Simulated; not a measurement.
HfCp*F3 (C10H15F3Hf), relaxed as a singlet with RKS r2SCAN-D4/def2-SVP, starting from the GFN2-xTB geometry. Force threshold 0.03 eV/Å.

In the def2 sets Hf takes a core potential; there is no spin–orbit coupling. The relaxation made no stability test and no search for a lower SCF solution.

Start:

```tsv
atom	x (Å)	y (Å)	z (Å)
Hf1	1.338	-1.065	-0.045
C2	0.154	0.960	-2.563
C3	-0.024	0.503	-1.140
C4	-0.858	-0.574	-0.708
C5	-1.656	-1.458	-1.632
C6	-0.841	-0.592	0.720
C7	-1.629	-1.483	1.643
C8	0.016	0.460	1.167
C9	0.250	0.794	2.616
C10	0.524	1.138	0.016
C11	1.415	2.353	-0.019
H12	-0.625	1.677	-2.833
H13	0.094	0.118	-3.250
H14	1.121	1.443	-2.696
H15	-2.246	-2.177	-1.070
H16	-0.995	-2.011	-2.305
H17	-2.336	-0.858	-2.239
H18	-0.966	-2.036	2.312
H19	-2.306	-0.886	2.257
H20	-2.221	-2.201	1.083
H21	0.668	-0.062	3.150
H22	-0.690	1.067	3.099
H23	0.940	1.627	2.719
H24	1.665	2.681	0.987
H25	0.915	3.175	-0.531
H26	2.347	2.138	-0.547
F27	1.005	-2.826	0.426
F28	2.758	-0.635	1.067
F29	2.183	-1.271	-1.682
```

| step | energy (eV) | largest force component (eV/Å) | SCF passes |
| --- | --- | --- | --- |
| 1 | -20057.4350 | 2.671 | 23 |
| 2 | -20058.1391 | 1.365 | 24 |
| 3 | -20058.2291 | 0.391 | 25 |
| 4 | -20058.2403 | 0.127 | 20 |
| 5 | -20058.2442 | 0.038 | 19 |
| 6 | -20058.2463 | 0.066 | 19 |
| 7 | -20058.2562 | 0.026 | 19 |
| 8 (rejected) | -20058.2343 | 0.585 | 26 |
| 9 | -20058.2613 | 0.054 | 19 |
| 10 (rejected) | -20058.2594 | 0.223 | 19 |
| 11 | -20058.2632 | 0.090 | 19 |
| 12 | -20058.2672 | 0.065 | 19 |
| 13 | -20058.2692 | 0.128 | 20 |
| 14 | -20058.2716 | 0.081 | 20 |
| 15 | -20058.2750 | 0.013 | 20 |
| 16 | -20058.2767 | 0.167 | 19 |
| 17 | -20058.2789 | 0.086 | 20 |
| 18 | -20058.2803 | 0.047 | 21 |
| 19 | -20058.2810 | 0.094 | 20 |
| 20 | -20058.2818 | 0.031 | 21 |
| 21 | -20058.2821 | 0.009 | 20 |
| 22 | -20058.2825 | 0.032 | 20 |
| 23 | -20058.2827 | 0.043 | 19 |
| 24 | -20058.2828 | 0.021 | 21 |

Force components are those of the run's own axes.

End:

```xyz
29

Hf    1.413   -1.138   -0.029
C     0.195    0.935   -2.573
C    -0.056    0.550   -1.148
C    -0.898   -0.529   -0.722
C    -1.660   -1.448   -1.629
C    -0.901   -0.557    0.711
C    -1.678   -1.510    1.565
C    -0.042    0.492    1.169
C     0.273    0.844    2.592
C     0.476    1.179    0.021
C     1.409    2.350    0.075
H    -0.668    1.484   -2.989
H     0.367    0.052   -3.207
H     1.077    1.585   -2.670
H    -1.856   -2.422   -1.155
H    -1.116   -1.636   -2.568
H    -2.638   -1.015   -1.901
H    -1.218   -1.638    2.555
H    -2.708   -1.146    1.720
H    -1.741   -2.508    1.107
H     0.026    0.024    3.281
H    -0.302    1.729    2.916
H     1.341    1.082    2.722
H     2.205    2.197    0.821
H     0.867    3.272    0.352
H     1.894    2.532   -0.895
F     1.015   -2.833    0.813
F     2.938   -0.392    0.901
F     1.984   -1.534   -1.835
```

By distances, no bond broke or formed. The bond that changes most is Hf1–C3, from 2.35 to 2.50 Å (atoms count from 1).

The force fell under the threshold at step 7, but the optimiser went on and released 0.027 eV more. No frequencies were taken in this run, so the end may be a saddle point.

It took 4.9 min on 4 threads of Arm Neoverse V1 on a shared host.
